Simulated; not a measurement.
Basis-set extrapolation for C₃BF₉O₃ (`FC(F)(F)OB(OC(F)(F)F)OC(F)(F)F`) (PBE0-D4/def2-TZVP geometry, frozen core). Multiplicity 1, RHF reference.

```tsv
	def2-TZVPP	def2-QZVPP
HF	-1258.606654	-1258.661105
MP2 correlation	-3.444469	-3.755430
CCSD(T) correlation	-3.565280	not run
```

Energies in hartree. Use E(X) = E(∞) + A·exp(−7.88·√X) for Hartree–Fock and E(X) = E(∞) + B·X^(−2.97) for correlation, with X = 3 and 4, and add CCSD(T) minus MP2 of the smaller set to the MP2 limit.

Problem. What is the CCSD(T) energy at the basis-set limit?

Solution. HF limit: -1258.661105 + (-0.054451) × 0.13774 = -1258.66861. MP2 limit: -3.755430 + (-0.310961) × 0.74074 = -3.98577. Higher-order term: -3.565280 − (-3.444469) = -0.12081. Total: -1262.77519 hartree, 378.5 kcal/mol below CCSD(T)/def2-TZVPP.

Wall-clock times of runs on this molecule (16 atoms): PBE0-D4/def2-TZVPP single point, 1.9 s; PBE0-D4/def2-TZVP vibrational analysis, 80 s. They ran on one NVIDIA H100 GPU, with 11 threads of AMD EPYC 7R13. The hosts were shared, and the program was a development build.
